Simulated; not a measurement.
Consider the cleavage of the B–Al bond: `[BH2][AlH][CH2][SiH3]` + `CS[SiH2]O` → `BO[SiH2]SC` + `[AlH2][CH2][SiH3]`.

Gas-phase electronic energies from the program, PBE0-D4/def2-TZVP geometries. CCSD(T)/CBS is the MP2 limit (def2-TZVPP, def2-QZVPP) plus CCSD(T) − MP2 in def2-TZVPP, frozen cores. Functionals use def2-TZVPP. B3LYP here is the variant with VWN-RPA as its local correlation; programs differ in this. One conformer a species, not always the lowest.

`[BH2][AlH][CH2][SiH3]`:

Z-matrix (Å, degrees):
```
C
Al 1 1.959
Si 1 1.865 2 113.2
H 1 1.096 2 110.5 3 -120.9
H 1 1.096 2 109.1 3 120.4
B 2 2.119 1 121.6 3 87.8
H 2 1.596 1 117.6 3 -91.0
H 3 1.490 1 110.5 2 56.0
H 3 1.489 1 112.9 2 176.8
H 3 1.490 1 110.2 2 -62.5
H 6 1.201 2 122.8 1 -88.7
H 6 1.201 2 123.1 1 91.6
```

`CS[SiH2]O`:

Cartesian coordinates in Å:
```
C -1.640 0.256 -0.412
S -0.203 -0.316 -1.369
Si 1.183 -0.610 0.207
O 1.577 0.775 1.005
H -1.405 1.165 0.139
H -1.979 -0.518 0.276
H -2.433 0.468 -1.128
H 2.355 -1.236 -0.456
H 0.609 -1.475 1.262
H 1.937 1.490 0.476
```

`BO[SiH2]SC`:

Cartesian coordinates in Å:
```
B 1.784 -0.846 -0.920
O 0.559 -1.376 -0.738
Si -0.511 -1.220 0.521
S -2.017 0.197 0.111
C -1.016 1.714 0.151
H 2.273 -0.152 -0.065
H 2.357 -1.082 -1.946
H -1.190 -2.522 0.695
H 0.265 -0.809 1.719
H -1.712 2.550 0.086
H -0.335 1.756 -0.698
H -0.457 1.790 1.083
```

`[AlH2][CH2][SiH3]`:

Z-matrix (Å, degrees):
```
C
Si 1 1.866
Al 1 1.948 2 113.8
H 1 1.096 2 107.7 3 121.8
H 1 1.096 2 107.7 3 -121.7
H 2 1.489 1 112.7 3 180.0
H 2 1.490 1 110.3 3 59.2
H 2 1.490 1 110.3 3 -59.3
H 3 1.587 1 119.9 2 89.7
H 3 1.587 1 119.9 2 -89.6
```

(1) Is it downhill or uphill in electronic energy at CCSD(T)/CBS, and by how much? (An estimate is asked.)

(2) What do these levels give: PBE-D4, r2SCAN-D4, B3LYP-D4, ωB97M-V, B2PLYP, PBE, B3LYP, CCSD/def2-TZVPP, CCSD(T)/def2-TZVPP, MP2/def2-QZVPP, HF/CBS(def2), MP2/CBS(def2)? (An estimate is asked.)

Largest T1 diagnostic among the species: 0.012.

Answers

(1) The program gave: Downhill: ΔE = -164.1 kJ/mol.

(2) The program gave: PBE-D4 -156.6, r2SCAN-D4 -164.4, B3LYP-D4 -170.5, ωB97M-V -169.7, B2PLYP -170.3, PBE -154.5, B3LYP -167.2, CCSD/def2-TZVPP -164.8, CCSD(T)/def2-TZVPP -165.5, MP2/def2-QZVPP -172.0, HF/CBS(def2) -175.0, MP2/CBS(def2) -170.9 kJ/mol.

The D4 term adds −3.2 kJ/mol with B3LYP and −1.8 kJ/mol with PBE0; it sums over pairs of atoms, weighted by their polarisabilities, and B3LYP, whose exchange is more repulsive, gets the larger term.

Wall-clock times of runs on species here (10 to 12 atoms): PBE-D4/def2-TZVPP single point (4 runs), 1.6 to 4.7 s each on 2 to 4 threads; B3LYP-D4/def2-TZVPP single point (4 runs), 2.6 to 9.5 s each on 2 to 4 threads; B97M-V/def2-TZVPP single point (3 runs), 4.6 to 15 s each on 2 threads; wB97M-V/def2-TZVPP single point (4 runs), 6 to 21 s each on 2 to 4 threads; PBE0-D4/def2-TZVP relaxation (4 runs), 10 to 66 s each on 2 to 4 threads; CCSD(T)/def2-TZVPP single point (4 runs), 18 s to 9.5 min each on 2 to 4 threads. They ran on various Arm Neoverse and Intel Xeon processors. The hosts were shared, and the program was a development build.
